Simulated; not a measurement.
## Molecular dynamics of BCl3H3N

Input file:

```yaml
crystal:
  periodic: [false, false, false]
  atoms:
    - { symbol: "N", position_ang: [-0.000973, 0.130529, -0.845331] }
    - { symbol: H, position_ang: [-0.979975, 0.039469, -1.250326] }
    - { symbol: H, position_ang: [0.356608, 1.102147, -1.088063] }
    - { symbol: H, position_ang: [0.619274, -0.572985, -1.346486] }
    - { symbol: Cl, position_ang: [-1.097577, 1.220554, 1.460714] }
    - { symbol: B, position_ang: [0.000876, -0.124395, 0.806967] }
    - { symbol: Cl, position_ang: [1.788586, 0.043267, 1.275121] }
    - { symbol: Cl, position_ang: [-0.686519, -1.838587, 0.987505] }
basis:
  gaussian: { orbitals: STO-3G }
hamiltonian:
  xc: pbe
md:
  timestep: 0.25
  n_steps: 400
  ensemble: nvt_nose_hoover
  temperature: 500.0
  initial_velocities: maxwell_boltzmann
  seed: 671912
  nose_hoover: { tau: 300.0, chain_length: 5 }
scf:
  lower_state_search: "off"
```

Run as:

```bash
$ dft run input.yaml --threads 1 --pin off --max-ram 2048MiB --backend cpu --events-out ev --progress --plain --runs-dir out
```

It starts from a relaxed structure.

Output, in part (step lines, the closing report, with atoms numbered from 0):

```
md step     0: t =     0.00 fs  T =   500.0 K  F+E_penalty+E_count = -39330.86165463 eV  E_kin = 0.387780 eV  conserved = -39330.47387464 eV  (11 SCF iters)
md step     1: t =     0.25 fs  T =   497.0 K  F+E_penalty+E_count = -39330.85932309 eV  E_kin = 0.385464 eV  conserved = -39330.47385889 eV  (12 SCF iters)
md step     2: t =     0.50 fs  T =   488.4 K  F+E_penalty+E_count = -39330.85258189 eV  E_kin = 0.378768 eV  conserved = -39330.47381414 eV  (12 SCF iters)
md step     3: t =     0.75 fs  T =   475.0 K  F+E_penalty+E_count = -39330.84213687 eV  E_kin = 0.368392 eV  conserved = -39330.47374495 eV  (12 SCF iters)
md step     4: t =     1.00 fs  T =   458.3 K  F+E_penalty+E_count = -39330.82908153 eV  E_kin = 0.355423 eV  conserved = -39330.47365892 eV  (12 SCF iters)
md step     5: t =     1.25 fs  T =   439.9 K  F+E_penalty+E_count = -39330.81477295 eV  E_kin = 0.341207 eV  conserved = -39330.47356651 eV  (12 SCF iters)
md step     6: t =     1.50 fs  T =   421.9 K  F+E_penalty+E_count = -39330.80066517 eV  E_kin = 0.327186 eV  conserved = -39330.47347989 eV  (12 SCF iters)
md step     7: t =     1.75 fs  T =   405.8 K  F+E_penalty+E_count = -39330.78812011 eV  E_kin = 0.314710 eV  conserved = -39330.47341078 eV  (12 SCF iters)
[... lines left out ...]
md step   397: t =    99.25 fs  T =   336.8 K  F+E_penalty+E_count = -39330.72431582 eV  E_kin = 0.261239 eV  conserved = -39330.47344856 eV  (12 SCF iters)
md step   398: t =    99.50 fs  T =   349.0 K  F+E_penalty+E_count = -39330.73373981 eV  E_kin = 0.270644 eV  conserved = -39330.47352973 eV  (12 SCF iters)
md step   399: t =    99.75 fs  T =   362.2 K  F+E_penalty+E_count = -39330.74398676 eV  E_kin = 0.280869 eV  conserved = -39330.47361611 eV  (12 SCF iters)
md step   400: t =   100.00 fs  T =   374.6 K  F+E_penalty+E_count = -39330.75366500 eV  E_kin = 0.290536 eV  conserved = -39330.47369533 eV  (12 SCF iters)
Total energy: -39330.75368796 eV, -1445.3785386903 hartree
Atom 0 at    -0.014842     0.114949    -0.880270 Å, force     1.476589     1.850001     0.196709 eV/Å
Atom 1 at     0.729578    -0.404641    -1.444563 Å, force    -0.257898    -0.069305     0.206907 eV/Å
Atom 2 at    -0.950547    -0.044013    -1.306082 Å, force    -0.996892    -0.590502    -0.323836 eV/Å
Atom 3 at     0.165051     1.172345    -1.037896 Å, force     0.046510    -0.783195     0.020332 eV/Å
Atom 4 at    -1.069527     1.196059     1.467642 Å, force     0.122735     0.262583    -0.179612 eV/Å
Atom 5 at     0.031924    -0.129038     0.764967 Å, force    -0.159876    -0.415225     0.574410 eV/Å
Atom 6 at     1.828976     0.031637     1.286588 Å, force    -0.561264    -0.125410    -0.406989 eV/Å
Atom 7 at    -0.757473    -1.799299     0.998670 Å, force     0.330095    -0.128948    -0.087921 eV/Å
Dipole moment:     0.008810     0.285721    -1.616963 e Å
```

The steps, from the saved trajectory:

```tsv
time (fs)	T (K)	potential energy less start (eV)	conserved less start (meV/atom)
0.0	500	0.000	0.00
3.2	388	0.087	0.04
6.5	268	0.180	0.07
9.8	323	0.137	0.01
13.0	297	0.158	0.02
16.2	233	0.208	0.07
19.5	301	0.155	0.03
22.8	291	0.162	0.01
26.0	202	0.232	0.05
29.2	225	0.214	0.05
32.5	291	0.163	0.01
35.8	262	0.186	0.03
39.0	264	0.184	0.06
42.2	302	0.156	0.03
45.5	323	0.139	0.01
48.8	262	0.188	0.06
52.0	252	0.196	0.05
55.2	297	0.161	0.02
58.5	345	0.124	0.04
61.8	317	0.146	0.07
65.0	354	0.118	0.02
68.2	358	0.115	0.02
71.5	266	0.187	0.06
74.8	257	0.195	0.05
78.0	363	0.113	0.00
81.2	288	0.172	0.04
84.5	210	0.233	0.06
87.8	302	0.162	0.01
91.0	292	0.170	0.02
94.2	250	0.204	0.07
97.5	356	0.122	0.03
```

All steps were run. The conserved energy stayed within 0.069 meV per atom of its start (net change 0.023 meV per atom), so the integration is sound. The mean temperature of the second half is 40 % below the set value. A run of 0.1 ps of so small a system gives no equilibrium averages. Limits of this set-up: minimal basis.

The same pairs are bonded in the first frame and the last. Pairs count as bonded within 1.25 times the sum of covalent radii (0.12 Å more for H–H).

Last frame:

```xyz
8
Properties=species:S:1:pos:R:3
N -0.015 0.115 -0.880
H 0.730 -0.405 -1.445
H -0.951 -0.044 -1.306
H 0.165 1.172 -1.038
Cl -1.069 1.196 1.468
B 0.032 -0.129 0.765
Cl 1.829 0.032 1.287
Cl -0.757 -1.799 0.999
```

The run took 21 min on 1 CPU thread of a shared host.
